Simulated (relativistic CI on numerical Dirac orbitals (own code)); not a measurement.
# Inner-shell lines of Rb11+

These numbers are calculated, not measured: Dirac-Coulomb-Breit CI, separate exchange-only KLI orbitals for each configuration, QED by a radiative potential, valence Slater integrals scaled by 0.85 (own radial code, finite nucleus).

Configuration list (outside the closed core 2s2 2p6 3s2 3p6): 1s²3d⁸, 1s3d⁸4p. Levels of other configurations are missing.

The table holds the strongest lines. The upper levels have an inner-shell vacancy. Auger decay, open to those above the ionisation limit, is not computed, and radiative decays to configurations outside the model are missing too. Absolute energies can be off by a few tenths of a per cent, so close lines can change order. LS names give the leading component, which can be well under half, for lower levels too. Brackets number the levels in order of energy.

```
   λ (Å)              Upper           Lower   A (s⁻¹)  gA (s⁻¹)
0.811937  1s3d⁸4p ³D°3 [11]  1s²3d⁸ ³F4 [1]  2.00e+13  1.40e+14
0.811923  1s3d⁸4p ⁵G°5 [12]  1s²3d⁸ ³F4 [1]  1.23e+13  1.35e+14
0.811922  1s3d⁸4p ³D°2 [15]  1s²3d⁸ ³F3 [2]  1.34e+13  6.70e+13
0.811922  1s3d⁸4p ³G°3 [19]  1s²3d⁸ ³F2 [3]  1.31e+13  9.15e+13
 0.81192  1s3d⁸4p ⁵G°4 [16]  1s²3d⁸ ³F3 [2]  1.26e+13  1.13e+14
0.811914  1s3d⁸4p ³H°5 [57]  1s²3d⁸ ¹G4 [8]  1.72e+13  1.89e+14
0.811903  1s3d⁸4p ¹F°3 [62]  1s²3d⁸ ¹G4 [8]  1.14e+13  7.95e+13
 0.81185  1s3d⁸4p ³D°3 [71]  1s²3d⁸ ¹G4 [8]  9.34e+12  6.54e+13
0.811808  1s3d⁸4p ³G°5 [22]  1s²3d⁸ ³F4 [1]  1.05e+13  1.15e+14
0.811787  1s3d⁸4p ³G°5 [24]  1s²3d⁸ ³F4 [1]  3.42e+13  3.76e+14
0.811783  1s3d⁸4p ¹H°5 [80]  1s²3d⁸ ¹G4 [8]  3.70e+13  4.07e+14
0.811776  1s3d⁸4p ³P°2 [75]  1s²3d⁸ ³P2 [7]  2.04e+13  1.02e+14
 0.81177  1s3d⁸4p ¹F°3 [62]  1s²3d⁸ ³P2 [4]  1.99e+13  1.40e+14
0.811767  1s3d⁸4p ³G°4 [38]  1s²3d⁸ ³F3 [2]  3.16e+13  2.85e+14
0.811758  1s3d⁸4p ¹F°3 [88]  1s²3d⁸ ¹G4 [8]  1.36e+13  9.53e+13
0.811758  1s3d⁸4p ³F°3 [46]  1s²3d⁸ ³F2 [3]  2.26e+13  1.58e+14
0.811756  1s3d⁸4p ³G°4 [41]  1s²3d⁸ ³F3 [2]  7.26e+12  6.53e+13
0.811755  1s3d⁸4p ³F°4 [29]  1s²3d⁸ ³F4 [1]  4.30e+13  3.87e+14
0.811751  1s3d⁸4p ³D°3 [32]  1s²3d⁸ ³F4 [1]  1.37e+13  9.57e+13
0.811749  1s3d⁸4p ¹F°3 [48]  1s²3d⁸ ³F2 [3]  1.78e+13  1.25e+14
0.811746  1s3d⁸4p ³F°3 [43]  1s²3d⁸ ³F3 [2]  3.36e+13  2.35e+14
0.811735  1s3d⁸4p ³F°3 [83]  1s²3d⁸ ³P2 [7]  1.07e+13  7.47e+13
0.811732  1s3d⁸4p ³D°3 [70]  1s²3d⁸ ³P2 [4]  1.84e+13  1.29e+14
0.811729  1s3d⁸4p ³F°2 [51]  1s²3d⁸ ³F2 [3]  3.13e+13  1.57e+14
0.811728  1s3d⁸4p ³D°2 [81]  1s²3d⁸ ³P1 [5]  1.92e+13  9.59e+13
0.811721  1s3d⁸4p ³F°2 [85]  1s²3d⁸ ³P2 [7]  1.34e+13  6.71e+13
0.811717  1s3d⁸4p ¹F°3 [88]  1s²3d⁸ ³P2 [7]  2.58e+13  1.81e+14
0.811712  1s3d⁸4p ¹P°1 [72]  1s²3d⁸ ³P2 [4]  2.09e+13  6.26e+13
0.811712  1s3d⁸4p ³D°1 [86]  1s²3d⁸ ³P0 [6]  2.28e+13  6.85e+13
 0.81171  1s3d⁸4p ³G°3 [94]  1s²3d⁸ ¹G4 [8]  8.79e+12  6.15e+13
0.811709  1s3d⁸4p ¹P°1 [99]  1s²3d⁸ ¹S0 [9]  4.42e+13  1.33e+14
0.811682  1s3d⁸4p ³S°1 [89]  1s²3d⁸ ³P1 [5]  2.19e+13  6.57e+13
0.811678  1s3d⁸4p ³D°3 [42]  1s²3d⁸ ³F4 [1]  8.45e+12  5.91e+13
0.811677  1s3d⁸4p ³S°1 [92]  1s²3d⁸ ³P2 [7]  3.34e+13  1.00e+14
0.811675  1s3d⁸4p ¹G°4 [95]  1s²3d⁸ ¹G4 [8]  4.85e+13  4.37e+14
```

Timing: the run behind this took 0.17 s on one thread (processor not recorded).
